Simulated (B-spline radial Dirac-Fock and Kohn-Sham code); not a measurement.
## Bh: non-radiative channels of the 3p3/2 vacancy

System: the Bh atom, 1s2 2s2 2p6 3s2 3p6 3d10 4s2 4p6 4d10 4f14 5s2 5p6 5d10 5f14 6s2 6p6 6d5 7s2 (predicted ground configuration).

Method: one-electron (LDA, Dirac) transition rates at Dirac-Fock energies. Computed with a radial B-spline solver. Kinetic energies are configuration averages from the vacuum level; the two-hole energies are estimated from single-hole states.

| transition | kinetic energy (eV) | width (meV) | share (%) |
| --- | --- | --- | --- |
| M3-M5N6 | 205.3 | 3370 | 24.7 |
| M3-M5N7 | 235.5 | 4010 | 29.4 |
| M3-M5O1 | 425.5 | 393 | 2.9 |
| M3-M5O2 | 526.3 | 450 | 3.3 |
| M3-M5O3 | 682.1 | 356 | 2.6 |
| M3-M5O6 | 1029.2 | 280 | 2.1 |
| M3-M5O7 | 1033.9 | 316 | 2.3 |
| M3-N3N5 | 3446.4 | 300 | 2.2 |
| M3-N3N7 | 3937.7 | 271 | 2.0 |
| M3-N6N7 | 4853.5 | 294 | 2.2 |

Coster-Kronig rates are the weakest part of this model and often come out 1.5 to 2.5 times too large. The listed channels hold 74 % of the non-radiative rate. Summed by principal shells, of 13.6 eV in all: MMN 54.1 %, MMO 18.6 %, MNN 18.1 %, MNO 5.9 %, MMP 2.1 %, MNP 0.5 %.
